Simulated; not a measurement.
Nudged elastic band run: Cl$_{3}$H$_{5}$OSi$_{2}$

Input file:

```yaml
crystal:
  periodic: [false, false, false]
  atoms:
    - { symbol: Si, position_ang: [0.525303, 0.175615, -0.226739] }
    - { symbol: H, position_ang: [0.471232, 0.086897, 1.237752] }
    - { symbol: Cl, position_ang: [2.471523, 0.578246, -0.736405] }
    - { symbol: Cl, position_ang: [-0.637978, 1.687798, -0.946891] }
    - { symbol: Cl, position_ang: [0.019409, -1.598009, -1.112096] }
    - { symbol: O, position_ang: [-2.130895, -0.421693, 1.069685] }
    - { symbol: Si, position_ang: [-3.459245, -0.947968, 0.195952] }
    - { symbol: H, position_ang: [-3.490092, -2.433959, 0.076324] }
    - { symbol: H, position_ang: [-4.729294, -0.512186, 0.846106] }
    - { symbol: H, position_ang: [-3.33382, -0.330428, -1.143467] }
    - { symbol: H, position_ang: [-2.098242, -0.717113, 1.98768] }
basis:
  gaussian: { orbitals: "6-31G*" }
hamiltonian:
  xc: pbe0
  dispersion: d4
neb:
  order_check: false
  images: 7
  f_tol: 0.03
  max_iterations: 60
  final_atoms:
    - { symbol: Si, position_ang: [-0.21314047, -0.26855295, -0.76851185] }
    - { symbol: H, position_ang: [-0.73360058, 1.19417321, 2.85709541] }
    - { symbol: Cl, position_ang: [1.42997601, -0.84754344, 0.27671938] }
    - { symbol: Cl, position_ang: [-0.2033122, 1.75774264, -0.97231242] }
    - { symbol: Cl, position_ang: [-0.16838098, -1.11406107, -2.62557488] }
    - { symbol: O, position_ang: [-1.52987342, -0.73738527, 0.02943825] }
    - { symbol: Si, position_ang: [-3.1413649, -1.17285555, -0.00275303] }
    - { symbol: H, position_ang: [-3.24253346, -2.6200807, -0.31547513] }
    - { symbol: H, position_ang: [-3.69501438, -0.89246059, 1.34342956] }
    - { symbol: H, position_ang: [-3.85326669, -0.37628847, -1.03463337] }
    - { symbol: H, position_ang: [-1.04158791, 0.64451219, 2.46047909] }
  initial_path:
    images:
      - { positions_ang: [[0.525303, 0.175615, -0.226739], [0.471232, 0.086897, 1.237752], [2.471523, 0.578246, -0.736405], [-0.637978, 1.687798, -0.946891], [0.019409, -1.598009, -1.112096], [-2.130895, -0.421693, 1.069685], [-3.459245, -0.947968, 0.195952], [-3.490092, -2.433959, 0.076324], [-4.729294, -0.512186, 0.846106], [-3.33382, -0.330428, -1.143467], [-2.098242, -0.717113, 1.98768]] }
      - { positions_ang: [[0.39481292, 0.12947075, -0.16674185], [0.35118351, 0.0593702, 1.38410193], [2.35781104, 0.4295262, -0.72291912], [-0.72438698, 1.70116099, -0.88242333], [-0.23703513, -1.63219841, -1.01320685], [-2.06812568, -0.31663898, 0.95847366], [-3.37469044, -0.93550793, 0.13036549], [-3.27419797, -2.38213678, -0.04665934], [-4.60207799, -0.64005912, 0.85610332], [-3.39948328, -0.30388162, -1.1753969], [-1.815909, -0.54190531, 1.92620399]] }
      - { positions_ang: [[0.26432284, 0.0833265, -0.10674469], [0.23113503, 0.03184341, 1.53045185], [2.24409908, 0.28080639, -0.70943324], [-0.81079596, 1.71452399, -0.81795566], [-0.49347926, -1.66638782, -0.9143177], [-2.00535636, -0.21158496, 0.84726231], [-3.29013588, -0.92304786, 0.06477898], [-3.05830395, -2.33031456, -0.16964268], [-4.47486198, -0.76793224, 0.86610063], [-3.46514656, -0.27733523, -1.20732679], [-1.533576, -0.36669761, 1.86472799]] }
      - { positions_ang: [[0.13383276, 0.03718225, -0.04674754], [0.11108654, 0.00431661, 1.67680178], [2.13038712, 0.13208659, -0.69594737], [-0.89720494, 1.72788698, -0.75348799], [-0.7499234, -1.70057722, -0.81542856], [-1.94258704, -0.10653094, 0.73605097], [-3.20558132, -0.9105878, -0.00080753], [-2.84240992, -2.27849234, -0.29262601], [-4.34764597, -0.89580536, 0.87609795], [-3.53080984, -0.25078885, -1.23925669], [-1.251243, -0.19148992, 1.80325198]] }
      - { positions_ang: [[0.00334268, -0.00896201, 0.01324961], [-0.00896195, -0.02321018, 1.82315171], [2.01667516, -0.01663321, -0.68246149], [-0.98361391, 1.74124997, -0.68902031], [-1.00636753, -1.73476663, -0.71653941], [-1.87981772, -0.00147691, 0.62483963], [-3.12102676, -0.89812773, -0.06639404], [-2.6265159, -2.22667012, -0.41560935], [-4.22042996, -1.02367848, 0.88609526], [-3.59647312, -0.22424247, -1.27118659], [-0.96891, -0.01628223, 1.74177598]] }
      - { positions_ang: [[-0.05077811, -0.07385974, -0.18219075], [-0.19012161, 0.28113567, 2.08163763], [1.87000037, -0.22436077, -0.44266627], [-0.78853848, 1.74537314, -0.75984334], [-0.79687089, -1.57959024, -1.19379828], [-1.79233165, -0.185454, 0.47598928], [-3.12611129, -0.96680968, -0.05048379], [-2.78052029, -2.32502277, -0.3905758], [-4.08907607, -0.99087401, 1.00042884], [-3.66067151, -0.26225397, -1.21204828], [-0.98707948, 0.14891638, 1.92145176]] }
      - { positions_ang: [[-0.10489889, -0.13875748, -0.37763112], [-0.37128127, 0.58548152, 2.34012356], [1.72332559, -0.43208833, -0.20287105], [-0.59346306, 1.7494963, -0.83066637], [-0.58737426, -1.42441385, -1.67105715], [-1.70484557, -0.36943109, 0.32713894], [-3.13119583, -1.03549164, -0.03457354], [-2.93452468, -2.42337541, -0.36554224], [-3.95772217, -0.95806953, 1.11476241], [-3.72486991, -0.30026547, -1.15290998], [-1.00524895, 0.31411498, 2.10112754]] }
      - { positions_ang: [[-0.15901968, -0.20365521, -0.57307148], [-0.55244092, 0.88982737, 2.59860948], [1.5766508, -0.63981589, 0.03692416], [-0.39838763, 1.75361947, -0.9014894], [-0.37787762, -1.26923746, -2.14831601], [-1.6173595, -0.55340818, 0.17828859], [-3.13628037, -1.10417359, -0.01866328], [-3.08852907, -2.52172805, -0.34050868], [-3.82636828, -0.92526506, 1.22909599], [-3.7890683, -0.33827697, -1.09377168], [-1.02341843, 0.47931358, 2.28080331]] }
      - { positions_ang: [[-0.21314047, -0.26855295, -0.76851185], [-0.73360058, 1.19417321, 2.85709541], [1.42997601, -0.84754344, 0.27671938], [-0.2033122, 1.75774264, -0.97231242], [-0.16838098, -1.11406107, -2.62557488], [-1.52987342, -0.73738527, 0.02943825], [-3.1413649, -1.17285555, -0.00275303], [-3.24253346, -2.6200807, -0.31547513], [-3.69501438, -0.89246059, 1.34342956], [-3.85326669, -0.37628847, -1.03463337], [-1.04158791, 0.64451219, 2.46047909]] }
```

Run as:

```bash
$ dft run input.yaml --threads 4 --pin off --max-ram 5120MiB --backend cpu --events-out ev --progress --plain --runs-dir out
```

Output, in part (warnings, iteration lines, the closing report on the highest movable image, with atoms numbered from 0):

```
NEB end point (image 0): max|allowed force component| = 2.713e-2 eV/Å (the criterion of neb.relax_end_points is 1.000e-2)
NEB end point (image 8): max|allowed force component| = 2.604e-2 eV/Å (the criterion of neb.relax_end_points is 1.000e-2)
NEB iter   1: max|band force component| = 7.712e0 eV/Å  barrier→ = 6.7131 eV  barrier← = 7.6604 eV  Δτ_max = 0.2000 Å  (234 SCF iters)
NEB iter   2: max|band force component| = 4.879e0 eV/Å  barrier→ = 4.0887 eV  barrier← = 5.0361 eV  Δτ_max = 0.2000 Å  (217 SCF iters)
NEB iter   3: max|band force component| = 5.711e0 eV/Å  barrier→ = 2.6809 eV  barrier← = 3.6282 eV  Δτ_max = 0.1030 Å  (199 SCF iters)
NEB iter   4: max|band force component| = 1.607e0 eV/Å  barrier→ = 2.3030 eV  barrier← = 3.2504 eV  Δτ_max = 0.1998 Å  (201 SCF iters)
NEB iter   5: max|band force component| = 2.863e0 eV/Å  barrier→ = 1.5423 eV  barrier← = 2.4896 eV  Δτ_max = 0.1032 Å  (202 SCF iters)
NEB iter   6: max|band force component| = 1.694e0 eV/Å  barrier→ = 1.6405 eV  barrier← = 2.5879 eV  Δτ_max = 0.1001 Å  (192 SCF iters)
NEB iter   7: max|band force component| = 1.503e0 eV/Å  barrier→ = 1.8922 eV  barrier← = 2.8395 eV  Δτ_max = 0.1002 Å  (196 SCF iters)
NEB iter   8: max|band force component| = 1.004e0 eV/Å  barrier→ = 1.8764 eV  barrier← = 2.8237 eV  Δτ_max = 0.1013 Å  (192 SCF iters)
NEB iter   9: max|band force component| = 7.723e-1 eV/Å  barrier→ = 1.7499 eV  barrier← = 2.6972 eV  Δτ_max = 0.1021 Å  (199 SCF iters)
NEB iter  10: max|band force component| = 5.313e-1 eV/Å  barrier→ = 1.6345 eV  barrier← = 2.5819 eV  Δτ_max = 0.1973 Å  (196 SCF iters)
NEB iter  11: max|band force component| = 5.614e-1 eV/Å  barrier→ = 1.6936 eV  barrier← = 2.6409 eV  Δτ_max = 0.1001 Å  (193 SCF iters)
NEB iter  12: max|band force component| = 5.343e-1 eV/Å  barrier→ = 1.5906 eV  barrier← = 2.5379 eV  Δτ_max = 0.1004 Å  (195 SCF iters)
NEB iter  13: max|band force component| = 1.019e0 eV/Å  barrier→ = 1.4783 eV  barrier← = 2.4256 eV  CI = image 3  Δτ_max = 0.0999 Å  (199 SCF iters)
NEB iter  14: max|band force component| = 7.018e-1 eV/Å  barrier→ = 1.5846 eV  barrier← = 2.5319 eV  CI = image 3  Δτ_max = 0.1987 Å  (197 SCF iters)
NEB iter  15: max|band force component| = 6.884e-1 eV/Å  barrier→ = 1.6889 eV  barrier← = 2.6362 eV  CI = image 3  Δτ_max = 0.1004 Å  (202 SCF iters)
NEB iter  16: max|band force component| = 3.424e-1 eV/Å  barrier→ = 1.6488 eV  barrier← = 2.5962 eV  CI = image 3  Δτ_max = 0.1001 Å  (196 SCF iters)
NEB iter  17: max|band force component| = 4.556e-1 eV/Å  barrier→ = 1.6197 eV  barrier← = 2.5670 eV  CI = image 3  Δτ_max = 0.0502 Å  (195 SCF iters)
NEB iter  18: max|band force component| = 3.419e-1 eV/Å  barrier→ = 1.6001 eV  barrier← = 2.5474 eV  CI = image 3  Δτ_max = 0.1008 Å  (198 SCF iters)
NEB iter  19: max|band force component| = 3.499e-1 eV/Å  barrier→ = 1.5632 eV  barrier← = 2.5105 eV  CI = image 3  Δτ_max = 0.1003 Å  (191 SCF iters)
NEB iter  20: max|band force component| = 2.064e-1 eV/Å  barrier→ = 1.5338 eV  barrier← = 2.4811 eV  CI = image 3  Δτ_max = 0.2000 Å  (190 SCF iters)
NEB iter  21: max|band force component| = 2.133e-1 eV/Å  barrier→ = 1.4965 eV  barrier← = 2.4438 eV  CI = image 3  Δτ_max = 0.1006 Å  (188 SCF iters)
NEB iter  22: max|band force component| = 1.865e-1 eV/Å  barrier→ = 1.4830 eV  barrier← = 2.4303 eV  CI = image 3  Δτ_max = 0.0502 Å  (189 SCF iters)
NEB iter  23: max|band force component| = 1.661e-1 eV/Å  barrier→ = 1.4774 eV  barrier← = 2.4248 eV  CI = image 3  Δτ_max = 0.0503 Å  (192 SCF iters)
NEB iter  24: max|band force component| = 1.766e-1 eV/Å  barrier→ = 1.4749 eV  barrier← = 2.4222 eV  CI = image 3  Δτ_max = 0.0501 Å  (191 SCF iters)
NEB iter  25: max|band force component| = 1.318e-1 eV/Å  barrier→ = 1.4729 eV  barrier← = 2.4202 eV  CI = image 3  Δτ_max = 0.0499 Å  (200 SCF iters)
NEB iter  26: max|band force component| = 1.980e-1 eV/Å  barrier→ = 1.4705 eV  barrier← = 2.4179 eV  CI = image 3  Δτ_max = 0.0251 Å  (198 SCF iters)
NEB iter  27: max|band force component| = 1.314e-1 eV/Å  barrier→ = 1.4693 eV  barrier← = 2.4166 eV  CI = image 3  Δτ_max = 0.0252 Å  (191 SCF iters)
NEB iter  28: max|band force component| = 1.071e-1 eV/Å  barrier→ = 1.4680 eV  barrier← = 2.4154 eV  CI = image 3  Δτ_max = 0.0250 Å  (197 SCF iters)
NEB iter  29: max|band force component| = 8.447e-2 eV/Å  barrier→ = 1.4668 eV  barrier← = 2.4142 eV  CI = image 3  Δτ_max = 0.0250 Å  (189 SCF iters)
NEB iter  30: max|band force component| = 5.891e-2 eV/Å  barrier→ = 1.4657 eV  barrier← = 2.4130 eV  CI = image 3  Δτ_max = 0.0250 Å  (201 SCF iters)
NEB iter  31: max|band force component| = 4.422e-2 eV/Å  barrier→ = 1.4649 eV  barrier← = 2.4122 eV  CI = image 3  Δτ_max = 0.0250 Å  (200 SCF iters)
NEB iter  32: max|band force component| = 3.627e-2 eV/Å  barrier→ = 1.4642 eV  barrier← = 2.4116 eV  CI = image 3  Δτ_max = 0.0499 Å  (201 SCF iters)
NEB iter  33: max|band force component| = 4.962e-2 eV/Å  barrier→ = 1.4638 eV  barrier← = 2.4111 eV  CI = image 3  Δτ_max = 0.0250 Å  (187 SCF iters)
NEB iter  34: max|band force component| = 3.051e-2 eV/Å  barrier→ = 1.4633 eV  barrier← = 2.4106 eV  CI = image 3  Δτ_max = 0.0250 Å  (191 SCF iters)
NEB iter  35: max|band force component| = 3.258e-2 eV/Å  barrier→ = 1.4628 eV  barrier← = 2.4102 eV  CI = image 3  Δτ_max = 0.0125 Å  (178 SCF iters)
NEB iter  36: max|band force component| = 3.522e-2 eV/Å  barrier→ = 1.4625 eV  barrier← = 2.4098 eV  CI = image 3  Δτ_max = 0.0063 Å  (161 SCF iters)
NEB iter  37: max|band force component| = 3.576e-2 eV/Å  barrier→ = 1.4623 eV  barrier← = 2.4096 eV  CI = image 3  Δτ_max = 0.0063 Å  (160 SCF iters)
NEB iter  38: max|band force component| = 3.264e-2 eV/Å  barrier→ = 1.4621 eV  barrier← = 2.4095 eV  CI = image 3  Δτ_max = 0.0063 Å  (160 SCF iters)
NEB iter  39: max|band force component| = 2.531e-2 eV/Å  barrier→ = 1.4620 eV  barrier← = 2.4093 eV  CI = image 3  Δτ_max = 0.0000 Å  (335 SCF iters)
Total energy: -55431.49205717 eV, -2037.0697602862 hartree
Atom 0 at    -0.172835     0.081946    -0.129559 Å, force     0.000908     0.000189     0.001316 eV/Å
Atom 1 at    -0.264433     0.787951     1.392511 Å, force     0.000514     0.000552     0.001914 eV/Å
Atom 2 at     1.598653    -0.803903     0.433302 Å, force    -0.002827    -0.001248     0.000612 eV/Å
Atom 3 at    -0.069969     1.966158    -0.956677 Å, force     0.002957     0.001447     0.000962 eV/Å
Atom 4 at    -0.572867    -1.036114    -1.876876 Å, force    -0.002527     0.000859    -0.003860 eV/Å
Atom 5 at    -1.712616    -0.439943     0.608366 Å, force    -0.007649     0.007894    -0.011414 eV/Å
Atom 6 at    -3.204781    -1.181949     0.154231 Å, force    -0.000065    -0.001068    -0.000368 eV/Å
Atom 7 at    -2.948262    -2.600298    -0.170287 Å, force     0.002012    -0.002556     0.003116 eV/Å
Atom 8 at    -4.035401    -1.042893     1.373488 Å, force    -0.000672     0.001430    -0.000008 eV/Å
Atom 9 at    -3.779899    -0.429673    -0.981454 Å, force     0.001458    -0.005067     0.000894 eV/Å
Atom 10 at    -1.229689     0.265918     1.400855 Å, force     0.005891    -0.002432     0.006835 eV/Å
Dipole moment:    -0.812214    -0.157488     0.462278 e Å
```

It converged. A structure lower than the first end lies on the path between it and the top, so the climb from that side starts below the end, which may itself be a saddle point or a shallow side well. Neighbouring images differ by up to 1.8 eV, so the band resolves the path poorly. A vibrational analysis at the climbing image gives one clearly imaginary mode, 1454i cm⁻¹: a first-order saddle point. The orbitals stay closed-shell, which can raise the energy where a bond breaks towards radicals; this wasn't checked here.

Final band (atoms are numbered from 1 in the order of the input):

```tsv
image	path coordinate (Å)	energy (eV)	Si1–H2 (Å)	O6–H11 (Å)	Si1–O6 (Å)
0	0.00	0.00	1.47	0.96	3.02
1	1.63	-0.02	1.47	0.96	2.99
2	3.26	0.33	1.47	0.96	2.48
3	4.89	1.46	1.68	1.17	1.79
4	5.76	-0.34	2.40	1.86	1.63
5	6.63	-0.90	3.20	2.45	1.61
6	7.51	-0.95	3.86	2.84	1.61
7	8.38	-0.95	4.18	2.83	1.61
8	9.25	-0.95	3.94	2.84	1.61
```

Time of the run: 13 min on 4 threads of Arm Neoverse V1, with other jobs on the host, peak memory 0.35 GiB.
